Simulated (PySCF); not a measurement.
The PySCF input:
```python
from pyscf import gto, scf, dft

mol = gto.Mole()
mol.atom = '''
    C     1.53299942    0.71450865   -0.07982546
    C     0.06095953    0.70378944   -0.22714829
    S    -0.80517238   -0.73669354    0.18351772
    H    -2.02845725   -0.24935278   -0.03240556
    H    -0.41201640    1.36171374   -0.93464300
    H     1.87938030    1.72772034    0.12702719
    H     1.83695475    0.06093026    0.73566701
    H     2.04314293    0.37629641   -0.99008672
'''
mol.basis = 'def2-svpd'
mol.spin = 1
mol.verbose = 4
mol.build()

mf = dft.UKS(mol)
mf.xc = 'bhandhlyp'
mf = mf.density_fit(auxbasis='def2-universal-jkfit')
mf.kernel()
```

Problem. What is the computed <S^2> (DF-BHANDHLYP/def2-SVPD run with PySCF)?

Solution. 0.758

Problem. Estimate the Mulliken (on the basis functions themselves) charges in atom order that DF-BHANDHLYP/def2-SVPD returns for this input.

Solution. C1 0.60, C2 -0.25, S3 -0.28, H4 0.23, H5 -0.22, H6 -0.01, H7 -0.06, H8 -0.01. The diffuse functions of def2-SVPD distort Mulliken charges, so the positive methyl carbon and the negative H5 don't show the real polarity of the bonds.

Problem. What number of basis functions does DF-BHANDHLYP/def2-SVPD give?

Solution. 107

Problem. Estimate the nuclear repulsion energy that DF-BHANDHLYP/def2-SVPD returns for this input.

Solution. 100.2777 Eh

Problem. Estimate the total energy that DF-BHANDHLYP/def2-SVPD returns for this input.

Solution. -477.127695 Ha

Problem. Predict the HOMO energy from DF-BHANDHLYP/def2-SVPD.

Solution. -6.25 eV

These values belong to the state on which the SCF converged, which isn't shown to be the lowest.
